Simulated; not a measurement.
Reactions of CH4AlNOS (`NC(=S)[O][AlH2]`).

Gas-phase electronic energies from the program, PBE0-D4/def2-TZVP geometries. CCSD(T)/CBS is the MP2 limit (def2-TZVPP, def2-QZVPP) plus CCSD(T) − MP2 in def2-TZVPP, frozen cores. This one scheme is used for every species. Double bonds are as drawn, so ΔE can hold a change between cis and trans. DFT in def2-TZVPP. B3LYP here is the variant with VWN-RPA as its local correlation; programs differ in this. For Se outer-core shells are correlated without core-valence functions, which leaves a few kJ/mol of doubt a bond. Scalar relativity is left out up to krypton. Each species was taken in one conformer, which may not be the lowest.

```json
{"reaction": "`NC(=S)[O][AlH2]` + `CC(C)N` → `CC(C)[NH][AlH2]` + `NC(O)=S`", "CCSD(T)/CBS(def2) (kJ/mol)": "11"}
{"reaction": "`NC(=S)[O][AlH2]` + `[SiH3][SeH]` → `[AlH2][Se][SiH3]` + `NC(O)=S`", "CCSD(T)/CBS(def2) (kJ/mol)": "-26"}
{"reaction": "`NC(=S)[O][AlH2]` + `C=CC` → `C/C=[CH]/[AlH2]` + `NC(O)=S`", "CCSD(T)/CBS(def2) (kJ/mol)": "98"}
{"reaction": "`NC(=S)[O][AlH2]` + `O=CN[SiH3]` → `O=C[N]([AlH2])[SiH3]` + `NC(O)=S`", "CCSD(T)/CBS(def2) (kJ/mol)": "?"}
{"reaction": "`NC(=S)[O][AlH2]` + H₂Se → `NC(=S)[SeH]` + `[OH][AlH2]`", "CCSD(T)/CBS(def2) (kJ/mol)": "-12"}
{"reaction": "`NC(=S)[O][AlH2]` + `N[SiH2]O[SiH3]` → `[AlH2][NH][SiH2]O[SiH3]` + `NC(O)=S`", "CCSD(T)/CBS(def2) (kJ/mol)": "1"}
{"reaction": "`NC(=S)[O][AlH2]` + `C/C=C\\F` → `C/[C]([AlH2])=C\\F` + `NC(O)=S`", "CCSD(T)/CBS(def2) (kJ/mol)": "?"}
```

Task: Fill in the missing values. (An estimate is asked.)

Result: the program gave: `NC(=S)[O][AlH2]` + `O=CN[SiH3]` → `O=C[N]([AlH2])[SiH3]` + `NC(O)=S`: +15.3 kJ/mol; `NC(=S)[O][AlH2]` + `C/C=C\F` → `C/[C]([AlH2])=C\F` + `NC(O)=S`: +94.1 kJ/mol.

Largest T1 diagnostic: 0.017, for `NC(=S)[O][AlH2]`.

Wall-clock times of runs on species here (3 to 15 atoms): PBE0-D4/def2-TZVPP single point (17 runs), 0.56 to 5.5 s each; MP2/def2-QZVPP single point (15 runs), 7.5 to 48 s each; PBE0-D4/def2-TZVP relaxation (17 runs), 2.9 to 94 s each; PBE0-D4/def2-TZVP vibrational analysis (13 runs), 4.5 s to 4.3 min each. They ran on 2 to 4 threads of various AMD EPYC and Arm Neoverse processors (where recorded). Some hosts were shared, and the program was a development build.
